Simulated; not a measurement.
Neutral rutherfordium, configuration [Rn] 5f14 6d3 7s1 (not the ground configuration).

All-electron calculation, Dirac Kohn-Sham, BLYP, spin-unpolarised, spherical densities, point nucleus; open shells are shared between the two j in proportion to 2j + 1. Program: a radial shooting solver on a logarithmic mesh with Libxc functionals.

Energy parts (hartree):
| part | energy |
|---|---|
| total | -38780.4130 |
| kinetic | 52047.1670 |
| electron-nucleus | -104377.2687 |
| Hartree | 14158.2022 |
| exchange-correlation | -608.5135 |

Orbitals (lengths in bohr, moments of r in powers of bohr; r(max) is where P^2 peaks):
orbital  occ.  eigenvalue (hartree)       <r^4>      <r>    r(max)
1s1/2       2             -5798.907   9.752e-08  0.01119  0.006307
2s1/2       2             -1137.609  0.00001234  0.04608   0.03963
2p1/2       2             -1100.040   6.777e-06  0.03659   0.02710
2p3/2       4             -834.9994  0.00001646  0.04863   0.03777
3s1/2       2             -297.8494   0.0004408   0.1211    0.1130
3p1/2       2             -281.0033   0.0003657   0.1129    0.1038
3p3/2       4             -217.9893   0.0006948   0.1344    0.1247
3d3/2       4             -193.1135   0.0004255   0.1151   0.09487
3d5/2       6             -181.4478   0.0005052   0.1211    0.1002
4s1/2       2             -81.11595    0.008468   0.2607    0.2504
4p1/2       2             -73.30968    0.008380   0.2574    0.2456
4p3/2       4             -55.90380     0.01470   0.2977    0.2846
4d3/2       4             -44.09047     0.01439   0.2904    0.2708
4d5/2       6             -41.08987     0.01661   0.3016    0.2813
4f5/2       6             -25.52560     0.01471   0.2827    0.2329
4f7/2       8             -24.67303     0.01573   0.2880    0.2374
5s1/2       2             -19.18449      0.1325   0.5248    0.5054
5p1/2       2             -15.90350      0.1509   0.5387    0.5143
5p3/2       4             -11.23334      0.2687   0.6223    0.5905
5d3/2       4              -6.56133      0.3952   0.6730    0.6196
5d5/2       6              -5.88179      0.4657   0.7007    0.6428
6s1/2       2              -2.79899       3.069    1.143     1.046
6p1/2       2              -1.78711       4.829    1.263     1.126
6p3/2       4              -1.03901       11.32    1.548     1.347
5f5/2       6              -0.65553       2.241   0.9316    0.7353
5f7/2       8              -0.54609       2.665   0.9629    0.7511
7s1/2       1              -0.20800       253.2    3.316     2.770
6d3/2     1.2              -0.08596       206.1    2.754     1.897
6d5/2     1.8              -0.05619       391.6    3.147     2.071

The highest occupied level is 6d5/2 at -1.529 eV. The density falls to 0.001 e/bohr^3 at r = 4.99 bohr.

Cost: the calculation behind this took 0.25 s (wall time) on one thread (processor not recorded).
